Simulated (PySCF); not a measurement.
Species: C4H2F4.
Numbering: `[F:1][C@H:2]1[CH:3]=[C:4]1[C:5]([F:6])([F:7])[F:8]` (hydrogens: H9 on C2; H10 on C3)

Method: PySCF 2.14.0, PBE0-D3(BJ)/def2-SVP geometry optimisation, gas phase; density fitting, grid level 1; the optimiser is geomeTRIC in internal coordinates, started from a GFN2-xTB structure with every atom displaced at random (about 0.01 Å).

At the end of the run (lengths in Å): C2–C4 1.466, C3=C4 1.306, C4–C5 1.484, C2–H9 1.099, C3–H10 1.088, C5–F6 1.331, C5–F7 1.331, C3–C4–C5 148.3°, C2–C4–C5 147.7°, C4–C5–F6 111.1°, F6–C5–F7 108.2°, F1–C2–C3–C4 106°, C2–C3–C4–C5 -179°, C3–C4–C5–F6 -5°, H10–C3–C4–C5 -1°.

Question: These geometries were met on the way; a selection of coordinates is given. Order them by energy above the end point, lowest first.
A. C2–C4 1.523, C3=C4 1.352, C4–C5 1.440, C2–H9 1.059, C3–H10 1.054, C5–F6 1.350, C5–F7 1.348, C3–C4–C5 151.3°, C2–C4–C5 146.7°, C4–C5–F6 111.2°, F6–C5–F7 106.3°, F1–C2–C3–C4 104°, C2–C3–C4–C5 -179°, C3–C4–C5–F6 -3°, H10–C3–C4–C5 -5°
B. C2–C4 1.469, C3=C4 1.308, C4–C5 1.494, C2–H9 1.100, C3–H10 1.087, C5–F6 1.331, C5–F7 1.329, C3–C4–C5 141.3°, C2–C4–C5 154.9°, C4–C5–F6 110.4°, F6–C5–F7 107.8°, F1–C2–C3–C4 106°, C2–C3–C4–C5 -179°, C3–C4–C5–F6 -3°, H10–C3–C4–C5 -5°
C. C2–C4 1.467, C3=C4 1.304, C4–C5 1.498, C2–H9 1.105, C3–H10 1.092, C5–F6 1.330, C5–F7 1.326, C3–C4–C5 138.6°, C2–C4–C5 157.1°, C4–C5–F6 108.7°, F6–C5–F7 108.9°, F1–C2–C3–C4 106°, C2–C3–C4–C5 -179°, C3–C4–C5–F6 -3°, H10–C3–C4–C5 -6°
D. C2–C4 1.470, C3=C4 1.308, C4–C5 1.482, C2–H9 1.094, C3–H10 1.084, C5–F6 1.333, C5–F7 1.334, C3–C4–C5 145.5°, C2–C4–C5 151.0°, C4–C5–F6 111.0°, F6–C5–F7 107.9°, F1–C2–C3–C4 106°, C2–C3–C4–C5 -179°, C3–C4–C5–F6 -3°, H10–C3–C4–C5 -3°
E. C2–C4 1.466, C3=C4 1.306, C4–C5 1.485, C2–H9 1.099, C3–H10 1.088, C5–F6 1.331, C5–F7 1.331, C3–C4–C5 148.4°, C2–C4–C5 147.7°, C4–C5–F6 111.1°, F6–C5–F7 108.3°, F1–C2–C3–C4 106°, C2–C3–C4–C5 -179°, C3–C4–C5–F6 -5°, H10–C3–C4–C5 -1°

Answer: E (0.000 eV), D (0.011 eV), B (0.037 eV), C (0.075 eV), A (0.231 eV).

| step | E above end (eV) | rms distance from the end, all atoms (Å) | largest force (eV/Å) | rms shift of all bonds from the end (Å) |
| --- | --- | --- | --- | --- |
| 8 | 0.000 | 0.012 | 0.037 | 0.000 |
| 3 | 0.011 | 0.038 | 0.341 | 0.003 |
| 2 | 0.037 | 0.075 | 0.647 | 0.004 |
| 1 | 0.075 | 0.093 | 0.895 | 0.007 |
| 0 | 0.231 | 0.036 | 4.815 | 0.033 |

Rows stand in the order of the answer.

Run time: the PBE0-D3(BJ)/def2-SVP geometry optimisation behind this (10 atoms in its input) took 1.8 min (wall time) on one thread of Arm Neoverse N1, with a peak memory of 0.51 GiB. The host was shared with other jobs, which can slow a run.
